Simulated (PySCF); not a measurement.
Someone meant to run PySCF with HF/6-31G on C$_{5}$H$_{7}$FO$_{2}$ (SMILES C=C(F)C(=O)OCC), singlet, at a GFN2-xTB geometry.

PySCF was given this input:
```python
from pyscf import gto, scf

mol = gto.M(
    atom='''
C     2.81484351    0.10214238    0.20729221
C     1.57603227    0.33824942   -0.19638991
F     1.31769639    1.20613037   -1.19065490
C     0.37459893   -0.31786650    0.39606849
O     0.43945284   -1.11979645    1.29496247
O    -0.74744258    0.08674685   -0.18163158
C    -1.96191225   -0.48166286    0.31183832
C    -3.11708435    0.10709106   -0.47434626
H     2.97996800   -0.59826716    1.00475553
H     3.66018044    0.59226715   -0.24122343
H    -1.91089698   -1.57044941    0.19851780
H    -2.04567103   -0.25597186    1.38092592
H    -3.13956817    1.18668293   -0.35415745
H    -3.00546371   -0.12126394   -1.53069104
H    -4.05276683   -0.31149520   -0.11565748
''',
    basis='6-31g',
    verbose=4,
)

mf = scf.RHF(mol)
mf.max_cycles = 200
mf.conv_tol = 1e-2
mf.kernel()
```

The log (banner, timings and long lists left out):

```
PySCF version 2.14.0

[INPUT] verbose = 4
[INPUT] num. atoms = 15
[INPUT] num. electrons = 62
[INPUT] charge = 0
[INPUT] spin (= nelec alpha-beta = 2S) = 0
[INPUT] symmetry False subgroup None
[INPUT] Mole.unit = angstrom
[INPUT] Symbol           X                Y                Z      unit          X                Y                Z       unit  Magmom
[INPUT]  1 C      2.814843510000   0.102142380000   0.207292210000 AA    5.319283317409   0.193021123911   0.391725504656 Bohr   0.0
[INPUT]  2 C      1.576032270000   0.338249420000  -0.196389910000 AA    2.978269353777   0.639198765593  -0.371123143528 Bohr   0.0
[INPUT]  3 F      1.317696390000   1.206130370000  -1.190654900000 AA    2.490085292428   2.279256069820  -2.250011669871 Bohr   0.0
[INPUT]  4 C      0.374598930000  -0.317866500000   0.396068490000 AA    0.707889384255  -0.600680629174   0.748460972670 Bohr   0.0
[INPUT]  5 O      0.439452840000  -1.119796450000   1.294962470000 AA    0.830445512262  -2.116108605760   2.447124409890 Bohr   0.0
[INPUT]  6 O     -0.747442580000   0.086746850000  -0.181631580000 AA   -1.412461770038   0.163927788669  -0.343233941772 Bohr   0.0
[INPUT]  7 C     -1.961912250000  -0.481662860000   0.311838320000 AA   -3.707476832929  -0.910210889775   0.589289019944 Bohr   0.0
[INPUT]  8 C     -3.117084350000   0.107091060000  -0.474346260000 AA   -5.890435728668   0.202372773789  -0.896384519612 Bohr   0.0
[INPUT]  9 H      2.979968000000  -0.598267160000   1.004755530000 AA    5.631323379968  -1.130561081721   1.898712773842 Bohr   0.0
[INPUT] 10 H      3.660180440000   0.592267150000  -0.241223430000 AA    6.916738598090   1.119222706077  -0.455846217528 Bohr   0.0
[INPUT] 11 H     -1.910896980000  -1.570449410000   0.198517800000 AA   -3.611071944458  -2.967719277385   0.375144272851 Bohr   0.0
[INPUT] 12 H     -2.045671030000  -0.255971860000   1.380925920000 AA   -3.865757987657  -0.483716710996   2.609571787113 Bohr   0.0
[INPUT] 13 H     -3.139568170000   1.186682930000  -0.354157450000 AA   -5.932923990702   2.242505734396  -0.669260585474 Bohr   0.0
[INPUT] 14 H     -3.005463710000  -0.121263940000  -1.530691040000 AA   -5.679503289219  -0.229155635386  -2.892586846926 Bohr   0.0
[INPUT] 15 H     -4.052766830000  -0.311495200000  -0.115657480000 AA   -7.658619355422  -0.588640617117  -0.218560961457 Bohr   0.0

nuclear repulsion = 375.788387549914
number of shells = 54
number of NR pGTOs = 204
number of NR cGTOs = 86
basis = 6-31g
ecp = {}

******** <class 'pyscf.scf.hf.RHF'> ********
method = RHF
initial guess = minao
damping factor = 0
level_shift factor = 0
DIIS = <class 'pyscf.scf.diis.CDIIS'>
diis_start_cycle = 1
diis_space = 8
diis_damp = 0
SCF conv_tol = 0.01
SCF conv_tol_grad = None
SCF max_cycles = 50
direct_scf = True
direct_scf_tol = 1e-13
<class 'pyscf.scf.hf.RHF'> does not have attributes  max_cycles
Set gradient conv threshold to 0.1
Initial guess from minao.
init E= -444.187912730373
  HOMO = -0.260704775431527  LUMO = 0.00260462205573075  gap/eV = 7.16501
cycle= 1 E= -442.151771460547  delta_E= 2.04  |g|= 0.928  |ddm|= 3.66
  HOMO = -0.388403349215571  LUMO = 0.0245347585817046  gap/eV = 11.23662
cycle= 2 E= -442.282733218285  delta_E= -0.131  |g|= 0.692  |ddm|= 1.62
  HOMO = -0.407579720463047  LUMO = 0.0714456162877868  gap/eV = 13.03494
cycle= 3 E= -442.373421053275  delta_E= -0.0907  |g|= 0.089  |ddm|= 0.722
  HOMO = -0.396950801722913  LUMO = 0.0883997436545552  gap/eV = 13.20706
cycle= 4 E= -442.375834548875  delta_E= -0.00241  |g|= 0.048  |ddm|= 0.135
  HOMO = -0.400356953301151  LUMO = 0.0859404194785354  gap/eV = 13.23283
Extra cycle  E= -442.37621878817  delta_E= -0.000384  |g|= 0.0337  |ddm|= 0.0773
converged SCF energy = -442.37621878817
```

Task: Why isn't this the intended calculation, and what should change?

Result: mf.max_cycles is no attribute (max_cycle is), and conv_tol is loose. The run ends without an error, but with the wrong result: -442.37622 Eh against -442.37651 Eh for the correct input (0.184 kcal/mol). Mend: drop both lines.
```diff
 mf = scf.RHF(mol)
-mf.max_cycles = 200
-mf.conv_tol = 1e-2
 mf.kernel()
```
